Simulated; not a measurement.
The numbers below are computed, except where a source is named.
Species: Ac60+. Configuration: [Ar] 3d10 4s1.

Level of theory: scalar-relativistic Kohn-Sham, PBE, spin-polarised, spherical densities, finite nucleus; open shells are filled with parallel spins first (spin-orbit coupling, left out, can overturn this in heavy ions); Fermi nuclear charge, rms radius 5.6697 fm (a radial shooting solver on a logarithmic mesh with Libxc functionals).

Energy parts (eV):
| part | energy |
|---|---|
| total | -616196.64 |
| kinetic | 725968.25 |
| electron-nucleus | -1431264.91 |
| Hartree | 97376.57 |
| exchange-correlation | -8276.55 |

Orbitals (lengths in bohr, moments of r in powers of bohr; r(max) is where P^2 peaks):
| orbital | occ. | eigenvalue (eV) | r(max) |
|---|---|---|---|
| 1s up | 1 | -110665.8 | 0.008617 |
| 1s down | 1 | -110664.0 | 0.008617 |
| 2s up | 1 | -23353.03 | 0.05074 |
| 2s down | 1 | -23351.93 | 0.05074 |
| 2p up | 3 | -20205.48 | 0.04295 |
| 2p down | 3 | -20204.41 | 0.04295 |
| 3s up | 1 | -8331.058 | 0.1420 |
| 3s down | 1 | -8329.031 | 0.1420 |
| 3p up | 3 | -7438.503 | 0.1434 |
| 3p down | 3 | -7436.347 | 0.1434 |
| 3d up | 5 | -6662.397 | 0.1164 |
| 3d down | 5 | -6660.552 | 0.1164 |
| 4s up | 1 | -4160.961 | 0.2970 |
| 4s down | 0 | -4152.145 | 0.2969 |

The highest occupied level is 4s up at -4161.0 eV. Spin moment in Bohr magnetons: 1. The density falls to 0.001 e/bohr^3 at r = 0.70 bohr. The electron density at the nucleus is 5.295e+06 e/bohr^3 (large components only).

Timing: the run behind this needed 0.14 s of wall time on one thread (processor not recorded).
